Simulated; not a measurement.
CH₆AlFO, singlet: at the start structure of a reaction step.

in.yaml

```yaml
crystal:
  periodic: [false, false, false]
  atoms:
    - {symbol: Al, position_ang: [-0.623555, 0.330955, -0.012227]}
    - {symbol: H, position_ang: [-0.903075, 1.896498, -0.156914]}
    - {symbol: C, position_ang: [0.377324, -0.416722, 1.481024]}
    - {symbol: F, position_ang: [-1.787282, -0.663562, -0.718269]}
    - {symbol: H, position_ang: [0.655695, 0.931586, -2.126096]}
    - {symbol: O, position_ang: [0.532167, 0.104882, -1.646132]}
    - {symbol: H, position_ang: [1.299699, 0.142080, 1.669592]}
    - {symbol: H, position_ang: [-0.206575, -0.384451, 2.406611]}
    - {symbol: H, position_ang: [0.651342, -1.462332, 1.311284]}
    - {symbol: H, position_ang: [0.004160, -0.478937, -2.208871]}
basis:
  gaussian: {orbitals: def2-TZVPP}
hamiltonian: {xc: {name: r2SCAN0}, dispersion: d4}
```

Launched with

```bash
dft run in.yaml --threads 4 --pin off --events-out ev --progress --plain --max-ram 9574MiB
```

What the program printed:

```
Functional definition: r2SCAN0
  name "r2SCAN0"
  cite "Bursch, Neugebauer, Ehlert & Grimme, J. Chem. Phys. 156, 134105 (2022) doi:10.1063/5.0086040"
  cite "Furness, Kaplan, Ning, Perdew & Sun, J. Phys. Chem. Lett. 11, 8208 (2020) doi:10.1021/acs.jpclett.0c02405"
  cite "Furness, Kaplan, Ning, Perdew & Sun, J. Phys. Chem. Lett. 11, 9248 (2020) doi:10.1021/acs.jpclett.0c03077"
  parent r2scan
  parameter a = 0.25
  parameter k0 = 0.174
  parameter k1 = 0.065
  parameter a1 = 4.9479
  exchange = (1 - a)*r2scan_x(k0 = k0, k1 = k1, a1 = a1) + a*exact_x
  correlation = r2scan_c
1141 factors; their error is unknown
mean field evaluation 1: about -12488.0980 eV, gradient 7.1e1 eV
mean field evaluation 2: about -12484.4580 eV, gradient 8.4e1 eV
mean field evaluation 4: about -12497.1705 eV, gradient 3.2e0 eV
mean field evaluation 8: about -12497.1938 eV, gradient 3.7e-2 eV
mean field evaluation 16: about -12497.2145 eV, gradient 3.1e-5 eV
mean field -12497.21447893 eV, -459.2641611843 hartree, gradient 3.1e-5 eV, S^2 0.000000; 0 other end points of the search recorded, 0 dependent functions left out
reference -12497.21448906 eV, -459.2641615568 hartree; 21, 21 occupied and 198, 198 virtual orbitals, 1141 factors
Total energy: -12497.25562947 eV, -459.2656734391 hartree
```

The lines “mean field evaluation” count trial sets of orbitals through the whole run, from several starts and some on an approximate energy, so they need not fall steadily or lie above the final value.

The run took about 2.2 s on 4 CPU threads of an Intel Xeon Platinum 8488C (shared host).
